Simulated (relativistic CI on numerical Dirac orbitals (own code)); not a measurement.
**Sensitivity of the levels of Rg⁶⁹⁺ to α and to the nuclear radius**

Computed by Dirac-Coulomb-Breit CI, KLI orbitals optimised for each configuration, derivatives by finite differences, unscaled Slater integrals, QED left out (own radial code, finite nucleus).

CI space (outside the closed core [Ar] 3d10): 4s²4p⁶4d⁶, 4s²4p⁶4d⁵4f, 4s²4p⁴4d⁸, 4s4p⁶4d⁷, 4p⁶4d⁸, 4s²4p⁶4d⁵5s, 4s²4p⁶4d⁴5s², 4s4p⁶4d⁶5s. Levels of other configurations are missing.

With x = (α/α₀)² − 1 an excitation energy changes as ω = ω₀ + qx; K = 2q/ω₀ is the relative enhancement. Terms are leading LS components, so labels can repeat. The field-shift factor is F = δν/δ⟨r²⟩ for the transition from the lowest level.

Lowest level 4s²4p⁶4d⁶ ³F4.

```csv
Level,ω₀ (cm⁻¹),q (cm⁻¹),K,F (GHz/fm²)
4s²4p⁶4d⁶ ³P2,44207,6149,0.278,-6.3
4s²4p⁶4d⁶ ³P0,158411,17680,0.223,8.76
4s²4p⁶4d⁶ ⁵D3,1152724,1.26e+06,2.19,333
4s²4p⁶4d⁶ ⁵D4,1155496,1.253e+06,2.17,335
4s²4p⁶4d⁶ ⁵D1,1179217,1.262e+06,2.14,334
4s²4p⁶4d⁶ ³G5,1205246,1.249e+06,2.07,337
4s²4p⁶4d⁶ ³H6,1208800,1.245e+06,2.06,341
4s²4p⁶4d⁶ ³F2,1241508,1.258e+06,2.03,328
4s²4p⁶4d⁶ ³D3,1253326,1.256e+06,2,336
4s²4p⁶4d⁶ ³P0,1296269,1.257e+06,1.94,336
4s²4p⁶4d⁶ ³P1,1333892,1.266e+06,1.9,338
4s²4p⁶4d⁶ ¹G4,1336704,1.258e+06,1.88,344
4s²4p⁶4d⁶ ³F3,1341787,1.258e+06,1.88,340
```

At this charge energies of transitions that change n are usually good to better than 1 %, and those within a shell (Δn = 0) to a few per cent.
